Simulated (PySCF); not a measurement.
## [La(MeCN)]3+ relaxed at several levels

Computed with PySCF 2.14.0, def2-SVP on the ligands, density fitting, scalar-relativistic core potentials, no spin-orbit coupling, vacuum. Each row is relaxed at its own level from the same template. Distances are means of the shortest metal–ligand contacts, charges and spins Mulliken's; removal energies are rigid, with the ligand's formal charge and no counterpoise, so too large; for an anion taken off a cation in vacuum most of it is the attraction of opposite charges, and multiply charged cations can part far more cheaply with an electron moved from ligand to metal. lcecp potentials hold a fixed number of 4f electrons in the core, out of states, spins and gaps. Ligands: MeCN acetonitrile.

```tsv
level	basis on the metal	point group	M–MeCN (Å)	charge on M (e)	HOMO–LUMO gap (eV)	removal of one MeCN (eV)	unstable modes (below −25 cm⁻¹)
PBE0	lcecp-1-SVP with ECP46	C3v	2.276	2.43	–	6.58	0
PBE0	def2-SVP with ECP46	C3v	2.290	2.39	5.53	6.56	0
```

(1) What does the calculation give for TPSS, lcecp-1-SVP with ECP46?

One start shape was tried for each, so a minimum needn't be the lowest isomer.

Results:

(1) point group: C3v, M–MeCN (Å): 2.290, charge on M (e): 2.40, removal of one MeCN (eV): 6.66, unstable modes (below −25 cm⁻¹): not given.
```xyz
7

La    0.0000    0.0000   -0.6237
N     0.0000    0.0000    1.6661
C     0.0000    0.0000    2.8626
C    -0.0001    0.0000    4.2764
H    -1.0516    0.0000    4.6571
H     0.5257   -0.9107    4.6571
H     0.5257    0.9107    4.6571
```

Timing: 11 timed runs behind this (inputs of 7 atoms) took 0.1 to 56 s of wall time each (median 12 s), on 2 threads of various AMD EPYC and Arm Neoverse processors. The hosts were shared, so the times are rough.
